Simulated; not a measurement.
At36+, 49 electrons, occupied as [Kr] 4d10 4f3.

All-electron calculation, scalar-relativistic Kohn-Sham, PBE, spin-polarised, spherical densities, finite nucleus; open shells are filled with parallel spins first (spin-orbit coupling, left out, can overturn this in heavy ions); Fermi nuclear charge, rms radius 5.5391 fm. Program: a radial shooting solver on a logarithmic mesh with Libxc functionals.

Energy parts (eV):
part                       energy
total                  -602482.98
kinetic                 690512.68
electron-nucleus      -1438409.66
Hartree                 155043.14
exchange-correlation     -9629.15

Orbitals (lengths in bohr, moments of r in powers of bohr):
| orbital | occ. | eigenvalue (eV) | <r^2> | <1/r> |
|---|---|---|---|---|
| 1s up | 1 | -97265.16 | 0.0003253 | 107.2 |
| 1s down | 1 | -97265.17 | 0.0003253 | 107.2 |
| 2s up | 1 | -18789.41 | 0.004912 | 25.21 |
| 2s down | 1 | -18789.25 | 0.004912 | 25.21 |
| 2p up | 3 | -16197.17 | 0.004238 | 21.86 |
| 2p down | 3 | -16197.04 | 0.004237 | 21.86 |
| 3s up | 1 | -5642.263 | 0.03126 | 9.375 |
| 3s down | 1 | -5637.736 | 0.03122 | 9.382 |
| 3p up | 3 | -4904.854 | 0.03257 | 8.414 |
| 3p down | 3 | -4900.183 | 0.03253 | 8.421 |
| 3d up | 5 | -4190.825 | 0.02693 | 7.866 |
| 3d down | 5 | -4187.262 | 0.02688 | 7.872 |
| 4s up | 1 | -2282.272 | 0.1345 | 4.291 |
| 4s down | 1 | -2275.967 | 0.1348 | 4.285 |
| 4p up | 3 | -2023.932 | 0.1491 | 3.902 |
| 4p down | 3 | -2018.036 | 0.1494 | 3.896 |
| 4d up | 5 | -1746.627 | 0.1540 | 3.609 |
| 4d down | 5 | -1740.729 | 0.1544 | 3.602 |
| 4f up | 3 | -1465.382 | 0.1364 | 3.351 |
| 4f down | 0 | -1458.424 | 0.1370 | 3.346 |

The highest occupied level is 4f up at -1465.4 eV. For comparison, the ionisation energy in NIST's Atomic Spectra Database is 1510 eV (theoretical). In exact Kohn-Sham theory the highest level is minus the ionisation energy, but local and semilocal functionals leave it too shallow, through self-interaction and a potential that decays too fast; potentials with the right tail come closer. Spin moment in Bohr magnetons: 3. The electron density at the nucleus is 3.804e+06 e/bohr^3 (large components only). The density falls to 0.001 e/bohr^3 at r = 1.06 bohr.

Cost: the run behind this needed 0.27 s on one thread (processor not recorded).
